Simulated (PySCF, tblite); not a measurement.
Isomers of C4H9ClO3Si, one GFN2-xTB conformer each. Single-point energies are computed at PBE0/pcSseg-1 (PySCF, gas phase, no added dispersion term), electronic only.

```tsv
SMILES	GFN2-xTB relative energy (kJ/mol)
CO[Si]1(Cl)COCOC1	237.4
CCO[Si](O)(O)/C=C/Cl	116.7
CO[C@@]1(C)CO[Si@@H](Cl)O1	0.0
CO[C@@H]1COC[Si@@H](Cl)O1	172.0
C[C@@H](OC=O)[Si@H](O)CCl	281.7
CO[C@@H]1CO[Si@@H](CCl)O1	162.3
```

Conformers: `[CH3:1][O:2][Si:3]1([Cl:4])[CH2:5][O:6][CH2:7][O:8][CH2:9]1` with C1–O2–Si3–Cl4 53°, O2–Si3–C5–O6 84°, Si3–C5–O6–C7 54°, C5–O6–C7–O8 -74°, O6–C7–O8–C9 76°; `[CH3:1][CH2:2][O:3][Si:4]([OH:5])([OH:6])/[CH:7]=[CH:8]/[Cl:9]` with C1–C2–O3–Si4 61°, C2–O3–Si4–O5 40°, O3–Si4–O5–H 160°, O3–Si4–O6–H 30°, O3–Si4–C7–C8 -121°; `[CH3:1][O:2][C@@:3]1([CH3:4])[CH2:5][O:6][Si@@H:7]([Cl:8])[O:9]1` with C1–O2–C3–C4 64°, O2–C3–C5–O6 100°, C3–C5–O6–Si7 15°, C5–O6–Si7–Cl8 -127°, O6–Si7–O9–C3 -4°; `[CH3:1][O:2][C@@H:3]1[CH2:4][O:5][CH2:6][Si@@H:7]([Cl:8])[O:9]1` with C1–O2–C3–C4 -173°, O2–C3–C4–O5 -164°, C3–C4–O5–C6 79°, C4–O5–C6–Si7 -51°, O5–C6–Si7–Cl8 -112°; `[CH3:1][C@@H:2]([O:3][CH:4]=[O:5])[Si@H:6]([OH:7])[CH2:8][Cl:9]` with C1–C2–O3–C4 101°, C2–O3–C4–O5 4°, C1–C2–Si6–O7 80°, C2–Si6–O7–H -164°, C2–Si6–C8–Cl9 145°; `[CH3:1][O:2][C@@H:3]1[CH2:4][O:5][Si@@H:6]([CH2:7][Cl:8])[O:9]1` with C1–O2–C3–C4 -179°, O5–Si6–C7–Cl8 -91°, O2–C3–C4–O5 -103°, C3–C4–O5–Si6 1°, C4–O5–Si6–C7 -129°, O5–Si6–O9–C3 25°.

Task: What does PBE0/pcSseg-1 give for the same structures?

Result: 
```csv
SMILES,PBE0/pcSseg-1 E (Eh),PBE0/pcSseg-1 (kJ/mol),GFN2-xTB (kJ/mol),point group
CCO[Si](O)(O)/C=C/Cl,-1132.55807,0.0,116.7,C1
CO[C@@]1(C)CO[Si@@H](Cl)O1,-1132.55312,13.0,0.0,C1
CO[Si]1(Cl)COCOC1,-1132.49984,152.9,237.4,C1
C[C@@H](OC=O)[Si@H](O)CCl,-1132.49610,162.7,281.7,C1
CO[C@@H]1CO[Si@@H](CCl)O1,-1132.49604,162.9,162.3,C1
CO[C@@H]1COC[Si@@H](Cl)O1,-1132.49601,163.0,172.0,C1
```

GFN2-xTB puts CO[C@@]1(C)CO[Si@@H](Cl)O1 lowest instead; measured from each level's own lowest isomer, the values differ by up to 119.0 kJ/mol (C[C@@H](OC=O)[Si@H](O)CCl: 281.7 against 162.7). As drawn, the lowest has an O–H bond and a C=C bond outside aromatic rings, which the highest lacks. Neighbours about 10 kJ/mol apart or less (CO[Si]1(Cl)COCOC1 and C[C@@H](OC=O)[Si@H](O)CCl; C[C@@H](OC=O)[Si@H](O)CCl and CO[C@@H]1CO[Si@@H](CCl)O1; CO[C@@H]1CO[Si@@H](CCl)O1 and CO[C@@H]1COC[Si@@H](Cl)O1) can change places with a better method, another conformer or zero-point energy.

Task: Which frontier levels, dipoles and rotational constants go with these structures?

Result: 
| SMILES | HOMO (eV, PBE0/pcSseg-1) | LUMO (eV) | dipole (D) | A, B, C (MHz) |
| --- | --- | --- | --- | --- |
| CCO[Si](O)(O)/C=C/Cl | -7.53 | -0.46 | 1.34 | 1657, 596.2, 500.2 |
| CO[C@@]1(C)CO[Si@@H](Cl)O1 | -7.87 | 0.93 | 2.35 | 1992, 880.3, 739.1 |
| CO[Si]1(Cl)COCOC1 | -6.99 | 1.01 | 1.52 | 1639, 871.7, 776.3 |
| C[C@@H](OC=O)[Si@H](O)CCl | -7.91 | -0.36 | 2.74 | 1976, 719.9, 629.1 |
| CO[C@@H]1CO[Si@@H](CCl)O1 | -7.92 | 0.48 | 3.16 | 3018, 568.8, 521.0 |
| CO[C@@H]1COC[Si@@H](Cl)O1 | -7.27 | 0.32 | 1.37 | 1742, 860.3, 623.8 |

Task: What happens when harmonic zero-point energies from GFN2-xTB frequencies are added?

Result: 
| SMILES | ZPE (kJ/mol) | electronic (kJ/mol) | with ZPE (kJ/mol) |
| --- | --- | --- | --- |
| CCO[Si](O)(O)/C=C/Cl | 340.9 | 0.0 | 0.0 |
| CO[C@@]1(C)CO[Si@@H](Cl)O1 | 347.7 | 13.0 | 19.8 |
| CO[Si]1(Cl)COCOC1 | 349.8 | 152.9 | 161.8 |
| C[C@@H](OC=O)[Si@H](O)CCl | 339.4 | 162.7 | 161.2 |
| CO[C@@H]1CO[Si@@H](CCl)O1 | 345.4 | 162.9 | 167.4 |
| CO[C@@H]1COC[Si@@H](Cl)O1 | 346.7 | 163.0 | 168.8 |

The zero-point energies span 10.4 kJ/mol. The lowest isomer stays, but the order above it changes.

Task: As an exercise, what shares would exp(−E/RT) give at 500 K from these electronic energies alone (no entropy, no degeneracies)?

Result: RT = 4.157 kJ/mol: CCO[Si](O)(O)/C=C/Cl 95.8 %, CO[C@@]1(C)CO[Si@@H](Cl)O1 4.2 %, CO[Si]1(Cl)COCOC1 under 0.1 %, C[C@@H](OC=O)[Si@H](O)CCl under 0.1 %, CO[C@@H]1CO[Si@@H](CCl)O1 under 0.1 %, CO[C@@H]1COC[Si@@H](Cl)O1 under 0.1 %.

Wall-clock times with 18 atoms in the input: PBE0/pcSseg-1 NMR shielding in PySCF (6 runs), 33 to 75 s each. They ran on one thread of Intel Xeon 6975P-C or Intel Xeon at 2.7 GHz. The times give a sense of scale. The hosts were shared with other jobs.
